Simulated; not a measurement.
Reactions of C₂H₁₀Si₂, SMILES `C[SiH2]C[SiH3]`.

Computed with an electronic-structure code on PBE0-D4/def2-TZVP structures; ΔE is electronic, products minus reactants. CCSD(T)/CBS adds triple-zeta CCSD(T) − MP2 to the extrapolated MP2 energy (def2 sets, frozen cores). This one scheme is used for every species. Functionals use def2-TZVPP. For Br, Se outer-core shells are correlated without core-valence functions, which leaves a few kJ/mol of doubt a bond. Scalar relativity is left out up to krypton. Each species was taken in one conformer, which may not be the lowest.

| reaction | CCSD(T)/CBS(def2) (kJ/mol) |
| --- | --- |
| `C[SiH2]C[SiH3]` + PH₃ → `[SiH3]C[SiH2]P` + CH₄ | -28 |
| `C[SiH2]C[SiH3]` + H₂Se → `[SiH3]C[SiH2][SeH]` + CH₄ | ? |
| `C[SiH2]C[SiH3]` + `NC(N)S` → `NC(S)N[SiH3]` + `C[SiH2]C` | -45 |
| `C[SiH2]C[SiH3]` + `BNC` → `BN(C)[SiH2]C` + `C[SiH3]` | -37 |
| `C[SiH2]C[SiH3]` + HBr → `[SiH3]C[SiH2]Br` + CH₄ | -107 |
| `C[SiH2]C[SiH3]` + `OBCl` → `[SiH3]OBCl` + `C[SiH2]C` | ? |
| `C[SiH2]C[SiH3]` + `OB(O)O` → `C[SiH2]OB(O)O` + `C[SiH3]` | -93 |
| `C[SiH2]C[SiH3]` + H–F → `F[SiH2]C[SiH3]` + CH₄ | -141 |
| `C[SiH2]C[SiH3]` + NH₃ → `N[SiH2]C[SiH3]` + CH₄ | ? |
| `C[SiH2]C[SiH3]` → `C[SiH3]` + `C[SiH]` | 239 |

Task: Fill in the missing values. (Estimate.)

Result: Computed: `C[SiH2]C[SiH3]` + H₂Se → `[SiH3]C[SiH2][SeH]` + CH₄: -73.3 kJ/mol; `C[SiH2]C[SiH3]` + `OBCl` → `[SiH3]OBCl` + `C[SiH2]C`: -80.8 kJ/mol; `C[SiH2]C[SiH3]` + NH₃ → `N[SiH2]C[SiH3]` + CH₄: -52.1 kJ/mol.

Largest T1 diagnostic: 0.013, for PH₃.

Wall-clock times of runs on species here (2 to 15 atoms): PBE0-D4/def2-TZVPP single point (23 runs), 0.15 to 4.7 s each on 2 to 4 threads, plus one NVIDIA H100 GPU for one of the runs; PBE0-D4/def2-TZVP vibrational analysis (19 runs), 1.2 s to 4.2 min each on 2 to 4 threads. They ran on various AMD EPYC, Arm Neoverse and Intel Xeon processors (where recorded). Some hosts and some GPUs were shared, and the program was a development build.
